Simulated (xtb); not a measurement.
xtb input (GFN-FF):

```bash
xtb mol.xyz --gfnff --opt tight --chrg 0 --uhf 0
```
mol.xyz:
```
7

F      1.30082532     1.11685400    -0.11686793
B      0.58694352     0.00829135     0.00160419
F      1.27393040    -1.11698794     0.13336441
Si    -1.44757519     0.00102486    -0.00951758
H     -1.92465695    -0.89625716    -1.08850330
H     -1.98316411     1.36353681    -0.22453778
H     -1.93364539    -0.52187899     1.28979778
```

Output:

```
           -------------------------------------------------
          |                Calculation Setup                |
           -------------------------------------------------

          ==================== Thresholds ====================
          CN  :   150.00000
          rep :   500.00000
          disp:  2500.00000
          HB1 :   250.00000
          HB2 :   450.00000

          Pauling EN used:
          Z : 1  EN :  2.20
          Z : 5  EN :  2.04
          Z : 9  EN :  3.98
          Z :14  EN :  1.90
          electric field strengths (au): 0.000

           -------------------------------------------------
          |           Force Field Initialization            |
           -------------------------------------------------

          distances ...
          ----------------------------------------
          generating topology and atomic info file ...
          pair mat ...
          computing topology distances matrix with Floyd-Warshall algo ...
          making topology EEQ charges ...
          #fragments for EEQ constrain: 1
          ----------------------------------------
          generating topology and atomic info file ...
          pair mat ...
          computing topology distances matrix with Floyd-Warshall algo ...
          making topology EEQ charges ...
          #fragments for EEQ constrain: 1
          rings ...
          # BATM   12
          # H in HB   3
          doing iterative Hueckel for 1 subsystem(s) ...

  atom   neighbors  erfCN metchar sp-hybrid imet pi  qest     coordinates
    1  F       1    0.98   0.00         0    0    1  -0.259    2.458204    2.110548   -0.220848
    2  B       3    2.75   0.02         2    0    1   0.243    1.109163    0.015668    0.003031
    3  F       1    0.98   0.00         0    0    1  -0.259    2.407380   -2.110801    0.252022
    4  Si      4    3.42   0.05         3    0    0   0.094   -2.735521    0.001937   -0.017986
    5  H       1    0.95   0.01         0    0    0   0.060   -3.637075   -1.693681   -2.056973
    6  H       1    0.95   0.01         0    0    0   0.060   -3.747637    2.576711   -0.424315
    7  H       1    0.95   0.01         0    0    0   0.060   -3.654060   -0.986208    2.437365

          #atoms :   7
          #bonds :   6
          #angl  :   9
          #tors  :   7
          #nmol  :   1
          #optfrag :   1
           -------------------------------------------------
          |                   G F N - F F                   |
          |          A general generic force-field          |
          |                  Version 1.0.3                  |
           -------------------------------------------------
[...]
 model hessian                  ...        0 min,  0.000 sec (  8.154%)
 ANC generation                 ...        0 min,  0.000 sec (  6.278%)
 coordinate transformation      ...        0 min,  0.000 sec (  1.943%)
 single point calculation       ...        0 min,  0.000 sec ( 29.180%)
 optimization log               ...        0 min,  0.000 sec ( 14.138%)
 hessian update                 ...        0 min,  0.000 sec (  1.323%)
 rational function              ...        0 min,  0.000 sec ( 17.972%)

================
 final structure:
================
7
 xtb: 6.7.1
F            1.33233750913914        1.16876051762741       -0.12321432628959
B            0.69726901664431        0.00145078238737        0.00304239892840
F            1.33602785954455       -1.16279643459090        0.13792997068571
Si          -1.30092493546100       -0.00324309217155       -0.00706629816098
H           -2.04979211260371       -0.79448422458625       -0.96926663441547
H           -2.08253656304798        1.20711672836234       -0.20063315315413
H           -2.05972317421531       -0.46222134702844        1.14454783240606

 Bond Distances (Angstroems)
 ---------------------------
F1-B2=1.3349         B2-F1=1.3349         B2-F3=1.3348         B2-Si4=1.9982        F3-B2=1.3348         Si4-B2=1.9982
Si4-H5=1.4535        Si4-H6=1.4537        Si4-H7=1.4535        H5-Si4=1.4535        H6-Si4=1.4537        H7-Si4=1.4535
 F  B  Rav=1.3348 sigma=0.0000  Rmin=1.3348  Rmax=1.3349     2
 Si H  Rav=1.4536 sigma=0.0001  Rmin=1.4535  Rmax=1.4537     3
 Si B  Rav=1.9982 sigma=0.0000  Rmin=1.9982  Rmax=1.9982     1

 selected bond angles (degree)
 --------------------
F3-B2-F1=123.00                Si4-B2-F1=118.51               Si4-B2-F3=118.49               H5-Si4-B2=121.32
H6-Si4-B2=122.44               H6-Si4-H5= 95.05               H7-Si4-B2=121.25               H7-Si4-H5= 94.80
H7-Si4-H6= 95.03

 selected dihedral angles (degree)
 ---------------------------------
H5-Si4-B2-F1=123.14           H5-Si4-B2-F3=303.04           H6-Si4-B2-F1=  2.55           H6-Si4-B2-F3=182.45
H7-Si4-B2-F1=242.07           H7-Si4-B2-F3= 61.97
           -------------------------------------------------
          |                Final Singlepoint                |
           -------------------------------------------------
         :::::::::::::::::::::::::::::::::::::::::::::::::::::
         ::                     SUMMARY                     ::
         :::::::::::::::::::::::::::::::::::::::::::::::::::::
         :: total energy              -0.625886761043 Eh    ::
         :: gradient norm              0.000154134532 Eh/a0 ::
         ::.................................................::
         :: bond energy               -0.612298788847 Eh    ::
         :: angle energy               0.006634069060 Eh    ::
         :: torsion energy             0.000006965172 Eh    ::
         :: repulsion energy           0.025993842748 Eh    ::
         :: electrostat energy        -0.044200973360 Eh    ::
         :: dispersion energy         -0.002018685781 Eh    ::
         :: HB energy                  0.000000000000 Eh    ::
         :: XB energy                  0.000000000000 Eh    ::
         :: bonded atm energy         -0.000003190036 Eh    ::
         :: external energy            0.000000000000 Eh    ::
         :: add. restraining           0.000000000000 Eh    ::
         :: total charge              -0.000000000000 e     ::
         :::::::::::::::::::::::::::::::::::::::::::::::::::::

           -------------------------------------------------
          |                Property Printout                |
           -------------------------------------------------

molecular dipole:
                 x           y           z       tot (Debye)
 q only:       -1.891      -0.005      -0.011       4.806
           -------------------------------------------------
          |                Geometry Summary                 |
           -------------------------------------------------

      molecular mass/u    :       79.9171553
   center of mass at/Å    :        0.1933819      -0.0001511       0.0011068
  moments of inertia/u·Å² :        0.5691475E+02   0.1326303E+03   0.1849300E+03
rotational constants/cm⁻¹ :        0.2961909E+00   0.1271024E+00   0.9115683E-01

 * 6 selected distances

     #   Z          #   Z                                           value/Å
     1   9 F        2   5 B                                       1.3348652
     2   5 B        3   9 F                                       1.3347957 (min)
     2   5 B        4  14 Si                                      1.9982252 (max)
     4  14 Si       5   1 H                                       1.4535111
     4  14 Si       6   1 H                                       1.4537387
     4  14 Si       7   1 H                                       1.4534962

 * 3 distinct bonds (by element types)

   Z      Z             #   av. dist./Å        max./Å        min./Å
   5 B    9 F           2     1.3348304     1.3348652     1.3347957
   1 H   14 Si          3     1.4535820     1.4537387     1.4534962
   5 B   14 Si          1     1.9982252     1.9982252     1.9982252
Note: The following floating-point exceptions are signalling: IEEE_UNDERFLOW_FLAG IEEE_DENORMAL
normal termination of xtb

optimized geometry written to: xtbopt.xyz

           -------------------------------------------------
          | TOTAL ENERGY               -0.625886761043 Eh   |
          | GRADIENT NORM               0.000154134532 Eh/α |
           -------------------------------------------------
########################################################################
[WARNING] Runtime exception occurred
-1- gfnff_setup: Could not read topology file.
########################################################################

------------------------------------------------------------------------
------------------------------------------------------------------------
 total:
 SCF:
 ANC optimizer:
```
